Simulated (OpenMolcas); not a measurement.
Pa4+ among 8 point charges of -2 e arranged as a hexagonal bipyramid (D6h). The axial distance is 1.18 times the equatorial one, R.

```yaml
Program: OpenMolcas
Method: CASSCF
Basis: ANO-RCC-VDZP [8s7p5d3f1g]
Scalar_Hamiltonian: DKH2, point nucleus
Active_space: 1 electron in 7 orbitals (5f)
State_averaging: 2S+1 = 2 odd, 7 roots
Spin-orbit_coupling: state interaction with AMFI integrals over the reference wave functions
```

All point charges move together. At R = 2.81 Å the width of the lowest J multiplet is 3373 cm-1, and at R = 2.91 Å it is 3103 cm-1.

Question: A third run gives 4178 cm-1. What distance was it run at?

Answer: With a power law R^-n the two known points give n = -ln(3103 / 3373) / ln(2.91 / 2.81) = 2.39. Then R = 2.81 × (3373 / 4178)^(1/2.39) = 2.569 Å. The run was at 2.53 Å, so the estimate is off by +0.039 Å.

This is an electrostatic model: the charges have no orbitals. An unlabelled pair can be two single states that coincide in this model. No measured value stands beside these numbers.

Run times: 3 timed runs behind this took 1.6 to 2.9 s of wall time each, on one thread of Intel Xeon Platinum 8259CL (Skylake/Cascade Lake), where recorded. Launch command of the longest: `OMP_NUM_THREADS=1 MOLCAS_MEM=2252 MOLCAS_PROJECT=a pymolcas a.inp > a.log`. Some hosts were shared with other jobs, which can slow a run.
